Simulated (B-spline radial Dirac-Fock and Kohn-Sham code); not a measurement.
Method: Dirac-Fock orbitals of the configuration average with a finite nucleus. Computed with an atomic code on a B-spline grid.

Q: This computed X-ray form factor belongs to an atom or ion in its tabulated ground configuration. Which?

```
sin θ/λ (Å⁻¹)      f₀
          0.1  20.976
          0.5  20.400
          0.6  20.144
          1.1  18.320
          1.4  16.915
            2  13.872
            3   9.542
          3.5   8.056
            6   4.884
```

A: At⁶⁴⁺, with 21 electrons in [Ar] 3d3. f₀ tends to the number of electrons as s goes to zero, which the first rows give only roughly, and the rate of fall reflects the nuclear charge, 85.

Q: This computed X-ray form factor belongs to an atom or ion in its tabulated ground configuration. Which?

| sin θ/λ (Å⁻¹) | f₀ |
| --- | --- |
| 0.1 | 6.997 |
| 0.15 | 6.993 |
| 0.35 | 6.964 |
| 0.9 | 6.768 |
| 1.2 | 6.595 |
| 1.6 | 6.304 |
| 2.5 | 5.470 |
| 3.5 | 4.440 |
| 5 | 3.099 |

A: Dy⁵⁹⁺, with 7 electrons in [He] 2s2 2p3. f₀ tends to the number of electrons as s goes to zero, which the first rows give only roughly, and the rate of fall reflects the nuclear charge, 66.

Q: This computed X-ray form factor belongs to an atom or ion in its tabulated ground configuration. Which?

```csv
sin θ/λ (Å⁻¹),f₀
0.08,86.069
0.15,83.821
0.18,82.504
0.32,74.413
0.39,69.744
1.02,39.471
1.24,34.047
2.67,15.290
3.23,12.924
```

A: No¹⁵⁺, with 87 electrons in [Xe] 4f14 5d10 5f7 6s2. f₀ tends to the number of electrons as s goes to zero, which the first rows give only roughly, and the rate of fall reflects the nuclear charge, 102.

Q: This computed X-ray form factor belongs to an atom or ion in its tabulated ground configuration. Which?

```tsv
sin θ/λ (Å⁻¹)	f₀
0.15	42.220
0.3	37.630
0.35	35.763
0.45	31.924
0.9	19.673
1.2	15.964
1.4	14.054
1.8	10.615
3.5	4.739
```

A: Ba¹²⁺, with 44 electrons in [Kr] 4d8. f₀ tends to the number of electrons as s goes to zero, which the first rows give only roughly, and the rate of fall reflects the nuclear charge, 56.

Q: This computed X-ray form factor belongs to an atom or ion in its tabulated ground configuration. Which?

| sin θ/λ (Å⁻¹) | f₀ |
| --- | --- |
| 0.08 | 19.676 |
| 0.1 | 19.498 |
| 0.12 | 19.284 |
| 0.19 | 18.285 |
| 0.26 | 16.990 |
| 0.31 | 15.958 |
| 0.43 | 13.410 |
| 0.5 | 12.031 |
| 0.96 | 6.973 |

A: Co⁷⁺, with 20 electrons in [Ar] 3d2. f₀ tends to the number of electrons as s goes to zero, which the first rows give only roughly, and the rate of fall reflects the nuclear charge, 27.
